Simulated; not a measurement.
Reactions of BH$_{7}$N$_{2}$OSi (`NB(N)O[SiH3]`).

Isolated molecules relaxed with PBE0-D4/def2-TZVP; ΔE leaves out vibrations. CCSD(T)/CBS adds triple-zeta CCSD(T) − MP2 to the extrapolated MP2 energy (def2 sets, frozen cores). This one scheme is used for every species. For Br outer-core shells are correlated without core-valence functions, which leaves a few kJ/mol of doubt a bond. Scalar relativity is left out up to krypton. One conformer a species, not always the lowest.

```tsv
reaction	CCSD/CBS(def2) (eV)
`NB(N)O[SiH3]` + `N[SiH](Cl)Br` → `NB(Br)O[SiH3]` + `N[SiH](N)Cl`	0.24
`NB(N)O[SiH3]` + `ClBBr` → `NB(Br)O[SiH3]` + `NBCl`	-0.63
`NB(N)O[SiH3]` + `OBS` → `OBS[SiH3]` + `NB(N)O`	0.50
`NB(N)O[SiH3]` + H₂O → `NB(O)O[SiH3]` + NH₃	-0.32
`NB(N)O[SiH3]` + `C=CCN` → `C=CCN[SiH3]` + `NB(N)O`	0.47
```

**Question.** Give the CCSD(T)/CBS values in the same order. (Best estimate.)

**Answer.** The program gave: 0.22, -0.64, 0.46, -0.32, 0.46 eV.

Largest T1 diagnostic: 0.014, for `OBS[SiH3]`.

Wall-clock times of runs on species here: PBE0-D4/def2-TZVP vibrational analysis (14 runs), 0.8 s to 4.2 min each. They ran on 2 to 4 threads of various AMD EPYC, Arm Neoverse and Intel Xeon processors (where recorded). Some shared hosts; development build.
